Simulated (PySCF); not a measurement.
Input of a run (PBE0-D3(BJ)/def2-SVP geometry optimisation, gas phase (PySCF 2.14.0)), started from a GFN2-xTB structure with every atom displaced at random (by about 0.01 Å):
```
{"job": {"xc": "PBE0", "basis": "def2-SVP", "d3": "d3bj", "grid": 1, "shake": 0.01, "kind": "geom"}, "charge": 0, "multiplicity": 1}
C      1.675470     0.109410    -0.185830
C      0.186730    -0.088200    -0.055450
C     -0.579990    -1.166410    -0.276010
O     -1.843950    -0.808900     0.013400
Si    -1.435260     0.766470     0.410560
H      1.854120     0.929800    -0.915090
H      2.096160     0.437290     0.763440
H      2.161120    -0.773330    -0.526840
H     -0.374600    -2.169260    -0.569860
H     -2.009490     1.714150    -0.512030
H     -1.692210     1.023150     1.838050
```

Output (energies in Eh, forces in Eh/bohr):
```
step   0  E = -482.03934256  max force = 0.060702
step   1  E = -482.05046180  max force = 0.009687
step   2  E = -482.05087072  max force = 0.003652
step   3  E = -482.05094399  max force = 0.000886
step   4  E = -482.05095859  max force = 0.000499
step   5  E = -482.05096242  max force = 0.000222
optimisation converged
```

**Question.** Summarise the run.

**Answer.** The energy falls by 30.5 kJ/mol over 6 energy and gradient evaluations, the largest force component goes from 0.0607 to 2.2e-04 Eh/bohr, and the atoms move by 0.050 Å rms after alignment. The bond that changes most is O4–Si5 (silyl ether oxygen to oxygen-bound silicon), which lengthens by 0.062 Å. Bonds longer at the end by more than 0.005 Å: 8 of 11; shorter: 3. Among the angles that change most is C3–O4–Si5, from 94.1° to 86.9°. The energy never rose by more than 1e-6 Eh on the way. The first step brought 96 % of the lowering.

**Question.** What are the final bond lengths?

**Answer.** C1–C2 1.484 Å, C2=C3 1.353 Å, C3–O4 1.377 Å, O4–Si5 1.738 Å, C2–Si5 1.851 Å, C1–H6 1.102 Å, C1–H7 1.103 Å, C1–H8 1.102 Å, C3–H9 1.099 Å, Si5–H10 1.490 Å, Si5–H11 1.490 Å. Numbering counts from 1 in the input's order; the species is `CC1=CO[SiH2]1`.

The run used 104 basis functions and 39 SCF cycles in all. Time: 23 s of wall time; peak memory 0.43 GiB. Hardware: Arm Neoverse V1, one thread (shared host).

No frequency check.
